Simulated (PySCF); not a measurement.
C6H14BO2, charge +1, singlet, geometry from GFN2-xTB (a state made from the parent by changing its charge); CCSD(T)/STO-3G (PySCF).

Input for PySCF:
```python
from pyscf import gto, scf, cc

mol = gto.M(
    atom='''
C     2.96317956    1.18476801    0.62094433
C     2.58051972    0.14879604   -0.42069068
C     3.12348349   -1.23577095   -0.11563124
O     1.13701180    0.07292265   -0.49535854
B    -0.00067885   -0.11858499   -0.06626367
O    -1.13873377   -0.37372545    0.32727405
C    -2.58114361   -0.25777885    0.35979258
C    -2.94966756    1.17557007    0.69798031
C    -3.13467295   -0.71885513   -0.97658708
H     4.04299618    1.30141968    0.62563662
H     2.64416335    0.87004232    1.61190495
H     2.51665836    2.14926755    0.39275740
H     2.88638168    0.47338748   -1.42173933
H     2.78595596   -1.95695273   -0.85557903
H     4.20888899   -1.20479628   -0.13904308
H     2.80656929   -1.56437349    0.87144688
H    -2.88903868   -0.93752440    1.16238597
H    -4.02838961    1.25012099    0.80012942
H    -2.62858199    1.85177994   -0.09098790
H    -2.49586615    1.48280959    1.63679764
H    -2.81582930   -0.05320582   -1.77532808
H    -2.80706180   -1.72991203   -1.20459058
H    -4.21986813   -0.71309059   -0.93264588
''',
    basis='sto-3g',
    charge=1,
    verbose=4,
)

mf = scf.RHF(mol)
mf.kernel()

mycc = cc.CCSD(mf, frozen=9)
mycc.kernel()
et = mycc.ccsd_t()
print('E(CCSD(T)) = %.10f' % (mycc.e_tot + et))
```

It wrote (shortened):

```
PySCF version 2.14.0

[INPUT] verbose = 4
[INPUT] num. atoms = 23
[INPUT] num. electrons = 70
[INPUT] charge = 1
[INPUT] spin (= nelec alpha-beta = 2S) = 0
[INPUT] symmetry False subgroup None
[INPUT] Mole.unit = angstrom
[INPUT] Symbol           X                Y                Z      unit          X                Y                Z       unit  Magmom
[INPUT]  1 C      2.963179560000   1.184768010000   0.620944330000 AA    5.599597826309   2.238887060046   1.173414722302 Bohr   0.0
[INPUT]  2 C      2.580519720000   0.148796040000  -0.420690680000 AA    4.876475529839   0.281183764020  -0.794990168357 Bohr   0.0
[INPUT]  3 C      3.123483490000  -1.235770950000  -0.115631240000 AA    5.902528350701  -2.335268648194  -0.218511375044 Bohr   0.0
[INPUT]  4 O      1.137011800000   0.072922650000  -0.495358540000 AA    2.148640902399   0.137803836778  -0.936091974064 Bohr   0.0
[INPUT]  5 B     -0.000678850000  -0.118584990000  -0.066263670000 AA   -0.001282840580  -0.224093153584  -0.125220188309 Bohr   0.0
[INPUT]  6 O     -1.138733770000  -0.373725450000   0.327274050000 AA   -2.151894954093  -0.706238746280   0.618458322177 Bohr   0.0
[INPUT]  7 C     -2.581143610000  -0.257778850000   0.359792580000 AA   -4.877654511071  -0.487131427205   0.679909437851 Bohr   0.0
[INPUT]  8 C     -2.949667560000   1.175570070000   0.697980310000 AA   -5.574063846914   2.221505472536   1.318991626239 Bohr   0.0
[INPUT]  9 C     -3.134672950000  -0.718855130000  -0.976587080000 AA   -5.923673365582  -1.358439318939  -1.845482117989 Bohr   0.0
[INPUT] 10 H      4.042996180000   1.301419680000   0.625636620000 AA    7.640155502863   2.459326768319   1.182281865299 Bohr   0.0
[INPUT] 11 H      2.644163350000   0.870042320000   1.611904950000 AA    4.996744560112   1.644141701581   3.046058894331 Bohr   0.0
[INPUT] 12 H      2.516658360000   2.149267550000   0.392757400000 AA    4.755795049497   4.061527037915   0.742203919396 Bohr   0.0
[INPUT] 13 H      2.886381680000   0.473387480000  -1.421739330000 AA    5.454470866162   0.894572687998  -2.686697954223 Bohr   0.0
[INPUT] 14 H      2.785955960000  -1.956952730000  -0.855579030000 AA    5.264693759500  -3.698104698420  -1.616810044621 Bohr   0.0
[INPUT] 15 H      4.208888990000  -1.204796280000  -0.139043080000 AA    7.953647479797  -2.276735005095  -0.262753340716 Bohr   0.0
[INPUT] 16 H      2.806569290000  -1.564373490000   0.871446880000 AA    5.303647307715  -2.956237452630   1.646795935307 Bohr   0.0
[INPUT] 17 H     -2.889038680000  -0.937524400000   1.162385970000 AA   -5.459491868475  -1.771664351097   2.196591134337 Bohr   0.0
[INPUT] 18 H     -4.028389610000   1.250120990000   0.800129420000 AA   -7.612553085943   2.362386293670   1.512025468007 Bohr   0.0
[INPUT] 19 H     -2.628581990000   1.851779940000  -0.090987900000 AA   -4.967300057064   3.499356929564  -0.171942211649 Bohr   0.0
[INPUT] 20 H     -2.495866150000   1.482809590000   1.636797640000 AA   -4.716503467073   2.802104019979   3.093099260934 Bohr   0.0
[INPUT] 21 H     -2.815829300000  -0.053205820000  -1.775328080000 AA   -5.321146190526  -0.100544428033  -3.354883852450 Bohr   0.0
[INPUT] 22 H     -2.807061800000  -1.729912030000  -1.204590580000 AA   -5.304578016729  -3.269059956290  -2.276346288431 Bohr   0.0
[INPUT] 23 H     -4.219868130000  -0.713090590000  -0.932645880000 AA   -7.974395047481  -1.347545917105  -1.762445284404 Bohr   0.0

nuclear repulsion = 443.527153382884
number of shells = 41
number of NR pGTOs = 177
number of NR cGTOs = 59
basis = sto-3g
ecp = {}

******** <class 'pyscf.scf.hf.RHF'> ********
method = RHF
initial guess = minao
damping factor = 0
level_shift factor = 0
DIIS = <class 'pyscf.scf.diis.CDIIS'>
diis_start_cycle = 1
diis_space = 8
diis_damp = 0
SCF conv_tol = 1e-09
SCF conv_tol_grad = None
SCF max_cycles = 50
direct_scf = True
direct_scf_tol = 1e-13
Set gradient conv threshold to 3.16228e-05
Initial guess from minao.
init E= -406.722375082911
  HOMO = -0.334357349998393  LUMO = 0.149276574492529  gap/eV = 13.16035
cycle= 1 E= -404.505392026865  delta_E= 2.22  |g|= 0.565  |ddm|= 5.69
  HOMO = -0.564185304466405  LUMO = 0.0949483357955903  gap/eV = 17.93594
cycle= 2 E= -404.611047413837  delta_E= -0.106  |g|= 0.179  |ddm|= 0.904
  HOMO = -0.586306187391828  LUMO = 0.112973167177201  gap/eV = 19.02836
cycle= 3 E= -404.620129282543  delta_E= -0.00908  |g|= 0.0389  |ddm|= 0.225
  HOMO = -0.576318217131493  LUMO = 0.121173949896751  gap/eV = 18.97973
cycle= 4 E= -404.620859515809  delta_E= -0.00073  |g|= 0.00792  |ddm|= 0.0789
  HOMO = -0.577927286661413  LUMO = 0.120855904899445  gap/eV = 19.01486
cycle= 5 E= -404.620881567155  delta_E= -2.21e-05  |g|= 0.00179  |ddm|= 0.0122
  HOMO = -0.577898180723233  LUMO = 0.120654140775595  gap/eV = 19.00858
cycle= 6 E= -404.620883287516  delta_E= -1.72e-06  |g|= 0.000266  |ddm|= 0.00412
  HOMO = -0.577842853337977  LUMO = 0.120746204961214  gap/eV = 19.00958
cycle= 7 E= -404.620883341855  delta_E= -5.43e-08  |g|= 6.86e-05  |ddm|= 0.000733
  HOMO = -0.577844050110954  LUMO = 0.120747893680637  gap/eV = 19.00966
cycle= 8 E= -404.620883346556  delta_E= -4.7e-09  |g|= 2.6e-05  |ddm|= 0.000199
  HOMO = -0.577844182800606  LUMO = 0.120742670500953  gap/eV = 19.00952
cycle= 9 E= -404.620883347368  delta_E= -8.12e-10  |g|= 6.03e-06  |ddm|= 9.75e-05
  HOMO = -0.577844383519549  LUMO = 0.120743275843751  gap/eV = 19.00954
Extra cycle  E= -404.620883347399  delta_E= -3.12e-11  |g|= 3.06e-06  |ddm|= 1.26e-05
converged SCF energy = -404.620883347399

******** <class 'pyscf.cc.ccsd.CCSD'> ********
CC2 = 0
CCSD nocc = 26, nmo = 50
frozen orbitals 9
max_cycle = 50
direct = 0
conv_tol = 1e-07
conv_tol_normt = 1e-05
diis_space = 6
diis_start_cycle = 0
diis_start_energy_diff = 1e+09
Init t2, MP2 energy = -405.066517153998  E_corr(MP2) -0.445633806599013
Init E_corr(CCSD) = -0.445633806605035
cycle = 1  E_corr(CCSD) = -0.506833636154784  dE = -0.0611998295  norm(t1,t2) = 0.10378
cycle = 2  E_corr(CCSD) = -0.5395663547137  dE = -0.0327327186  norm(t1,t2) = 0.0307365
cycle = 3  E_corr(CCSD) = -0.545584295451399  dE = -0.00601794074  norm(t1,t2) = 0.0141154
cycle = 4  E_corr(CCSD) = -0.551989383551466  dE = -0.0064050881  norm(t1,t2) = 0.00523251
cycle = 5  E_corr(CCSD) = -0.55200837667065  dE = -1.89931192e-05  norm(t1,t2) = 0.000900706
cycle = 6  E_corr(CCSD) = -0.551997860049608  dE = 1.0516621e-05  norm(t1,t2) = 0.000204923
cycle = 7  E_corr(CCSD) = -0.551998801921343  dE = -9.41871735e-07  norm(t1,t2) = 9.80082e-05
cycle = 8  E_corr(CCSD) = -0.551999155375681  dE = -3.53454338e-07  norm(t1,t2) = 3.3304e-05
cycle = 9  E_corr(CCSD) = -0.551999246555007  dE = -9.11793268e-08  norm(t1,t2) = 1.06856e-05
cycle = 10  E_corr(CCSD) = -0.551998921409544  dE = 3.25145464e-07  norm(t1,t2) = 3.95207e-06
cycle = 11  E_corr(CCSD) = -0.551998816521872  dE = 1.04887671e-07  norm(t1,t2) = 1.1935e-06
cycle = 12  E_corr(CCSD) = -0.551998669683625  dE = 1.46838247e-07  norm(t1,t2) = 4.4937e-07
cycle = 13  E_corr(CCSD) = -0.551998624838007  dE = 4.48456181e-08  norm(t1,t2) = 1.83262e-07
CCSD converged
E(CCSD) = -405.1728819722374  E_corr = -0.5519986248380073
CCSD(T) correction = -0.0154322323157514
E(CCSD(T)) = -405.1883142046
```
